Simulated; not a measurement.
Computed with an electronic-structure code on PBE0-D4/def2-TZVP structures; ΔE is electronic, products minus reactants. CCSD(T)/CBS adds triple-zeta CCSD(T) − MP2 to the extrapolated MP2 energy (def2 sets, frozen cores). This one scheme is used for every species. DFT in def2-TZVPP. Each species was taken in one conformer, which may not be the lowest.

Consider the cleavage of the B–Al bond: `[BH2][AlH2]` + `[OH][AlH][CH2]S` → `B[O][AlH][CH2]S` + `[AlH3]`.

`[BH2][AlH2]`:

Cartesian coordinates in Å:
```
B 0.881 -0.144 -0.665
Al -0.792 0.130 0.598
H 0.784 -0.292 -1.853
H 2.010 -0.165 -0.257
H -1.355 1.588 0.911
H -1.529 -1.116 1.266
```

`[OH][AlH][CH2]S`:

Cartesian coordinates in Å:
```
O 0.173 -0.338 -2.257
Al -0.559 0.578 -1.038
C -0.161 0.235 0.856
S 1.034 -1.104 0.997
H 0.795 -1.044 -2.086
H -1.566 1.706 -1.488
H 0.226 1.154 1.308
H -1.093 -0.017 1.372
H 1.152 -1.169 2.335
```

`B[O][AlH][CH2]S`:

```xyz
11

B    -0.217    1.345    2.189
O    -0.696    0.589    1.200
Al   -1.146   -0.363   -0.111
C     0.217   -0.855   -1.423
S     1.825   -0.167   -0.991
H     0.212    0.818    3.183
H    -0.231    2.543    2.079
H    -2.651   -0.817   -0.221
H     0.260   -1.949   -1.475
H    -0.111   -0.498   -2.405
H     2.540   -0.646   -2.024
```

`[AlH3]`:

```xyz
4

Al    0.000    0.000    0.000
H    -1.103    1.107   -0.270
H     0.145   -0.640    1.444
H     0.958   -0.467   -1.174
```

Is it downhill or uphill in electronic energy at CCSD(T)/CBS, and by how much? (An estimate is asked.)

The calculation gave: Downhill: ΔE = -167.9 kJ/mol.

What do these levels give: PBE-D4, ωB97X-V, MP2/def2-TZVPP, HF/def2-QZVPP, SCS-MP2/def2-QZVPP, HF/CBS(def2)? (An estimate is asked.)

The program gave: PBE-D4 -160.7, ωB97X-V -169.4, MP2/def2-TZVPP -176.4, HF/def2-QZVPP -184.8, SCS-MP2/def2-QZVPP -176.4, HF/CBS(def2) -185.0 kJ/mol.

Largest T1 diagnostic among the species: 0.013.

In def2-TZVPP, CCSD(T) changes the Hartree–Fock value by +14.3 kJ/mol (the triples alone add +0.3 kJ/mol) and MP2 changes it by +7.4 kJ/mol. From PBE to PBE0 (25 % exact exchange), in def2-TZVPP and without D4, ΔE moves by −3.3 kJ/mol.

Wall times of runs on species here (4 to 11 atoms): PBE-D4/def2-TZVPP single point (4 runs), 0.4 to 3.4 s each on 2 to 4 threads; PBE0-D4/def2-TZVPP single point (4 runs), 0.35 to 4.1 s each on 2 to 4 threads; PBE0-D4/def2-TZVP vibrational analysis (3 runs), 6 s to 2.5 min each on 2 threads; MP2/def2-QZVPP single point (2 runs), 18 to 24 s each on 2 to 4 threads; CCSD(T)/def2-TZVPP single point (4 runs), 0.85 s to 2 min each on 2 to 4 threads; CCSD(T)/def2-QZVPP single point (2 runs), 4.9 s to 3.7 min each on 2 threads. They ran on various Arm Neoverse and Intel Xeon processors (where recorded). Some hosts were shared, and the program was a development build.
